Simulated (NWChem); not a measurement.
System: C2H2O3; SMILES O=C1OCO1

Output (shortened):

```
             Northwest Computational Chemistry Package (NWChem) 7.3.0
             --------------------------------------------------------

 C2V symmetry detected

                             Geometry "geometry" -> ""
                             -------------------------

 Output coordinates in angstroms (scale by  1.889725989 to convert to a.u.)

  No.       Tag          Charge          X              Y              Z
 ---- ---------------- ---------- -------------- -------------- --------------
    1 O                    8.0000     0.00000000     0.00000000     1.74739971
    2 C                    6.0000     0.00000000     0.00000000     0.57526941
    3 O                    8.0000     0.00000000    -1.00816909    -0.34436788
    4 C                    6.0000     0.00000000     0.00000000    -1.33680371
    5 O                    8.0000     0.00000000     1.00816909    -0.34436788
    6 H                    1.0000    -0.90550903     0.00000000    -1.95005287
    7 H                    1.0000     0.90550903     0.00000000    -1.95005287

 Effective nuclear repulsion energy (a.u.)     177.7228339394

      Symmetry information
      --------------------

 Group name             C2v
 Group number             16
 Group order               4
 No. of unique centers     5

                                Z-matrix (autoz)
                                --------

 Units are Angstrom for bonds and degrees for angles

[...]

      ----------------------
      Optimization converged
      ----------------------

  Step       Energy      Delta E   Gmax     Grms     Xrms     Xmax
  ---- ---------------- -------- -------- -------- -------- --------
@    3    -302.52152183 -1.5D-06  0.00016  0.00005  0.00056  0.00133
                                     ok       ok       ok       ok

                                Z-matrix (autoz)
                                --------

 Units are Angstrom for bonds and degrees for angles

[...]

 Rotational Constants
 --------------------
 A=   0.492177 cm-1  (  0.708117 K)
 B=   0.193228 cm-1  (  0.278006 K)
 C=   0.142719 cm-1  (  0.205336 K)

 Temperature                      =   298.15K
 frequency scaling parameter      =   1.0000

 Zero-Point correction to Energy  =   29.096 kcal/mol  (  0.046367 au)
 Thermal correction to Energy     =   31.474 kcal/mol  (  0.050156 au)
 Thermal correction to Enthalpy   =   32.066 kcal/mol  (  0.051100 au)

 Total Entropy                    =   64.629 cal/mol-K
   - Translational                =   38.803 cal/mol-K (mol. weight =  74.0004)
   - Rotational                   =   22.902 cal/mol-K (symmetry #  =        2)
   - Vibrational                  =    2.924 cal/mol-K

 Cv (constant volume heat capacity) =   11.945 cal/mol-K
   - Translational                  =    2.979 cal/mol-K
   - Rotational                     =    2.979 cal/mol-K
   - Vibrational                    =    5.986 cal/mol-K

[normal modes left out]

 ----------------------------------------------------------------------------
 Normal Eigenvalue ||           Projected Infra Red Intensities
  Mode   [cm**-1]  || [atomic units] [(debye/angs)**2] [(KM/mol)] [arbitrary]
 ------ ---------- || -------------- ----------------- ---------- -----------
    1       -0.000 ||    0.000454           0.010         0.443       0.074
    2       -0.000 ||    0.000240           0.006         0.234       0.039
    3       -0.000 ||    0.006469           0.149         6.306       1.061
    4        0.000 ||    0.000317           0.007         0.309       0.052
    5        0.000 ||    0.000105           0.002         0.102       0.017
    6        0.000 ||    0.004865           0.112         4.743       0.798
    7      272.752 ||    0.003156           0.073         3.077       0.518
    8      552.882 ||    0.000043           0.001         0.042       0.007
    9      780.677 ||    0.029263           0.675        28.527       4.799
   10      851.147 ||    0.010242           0.236         9.984       1.680
   11      959.021 ||    0.001423           0.033         1.387       0.233
   12     1087.471 ||    0.124499           2.872       121.368      20.416
   13     1113.455 ||    0.000000           0.000         0.000       0.000
   14     1144.865 ||    0.184467           4.256       179.828      30.250
   15     1147.342 ||    0.066424           1.532        64.753      10.893
   16     1160.512 ||    0.010321           0.238        10.061       1.693
   17     1416.804 ||    0.087809           2.026        85.600      14.399
   18     1529.637 ||    0.007579           0.175         7.388       1.243
   19     2075.471 ||    0.698383          16.112       680.818     114.525
   20     3093.205 ||    0.030499           0.704        29.732       5.001
   21     3177.407 ||    0.014044           0.324        13.690       2.303
 ----------------------------------------------------------------------------
```

Level: PBE0/def2-SVP. 

### Question
Reconstruct the input file.

### Answer
One answer among several that fit: the input that was run:
```
start job
memory heap 200 mb stack 900 mb global 1100 mb
geometry units angstroms
  O      1.693824    -0.063155     0.029505
  C      0.522685    -0.019489     0.009105
  O     -0.389828    -0.267202    -0.974814
  C     -1.387771     0.051743    -0.024174
  O     -0.402521     0.296745     0.961012
  H     -2.037296    -0.794127     0.217987
  H     -1.963707     0.943305    -0.287682
end
basis spherical
  * library def2-svp
end
dft
  xc pbe0
  iterations 150
end
driver
  maxiter 120
end
task dft optimize
task dft freq
```
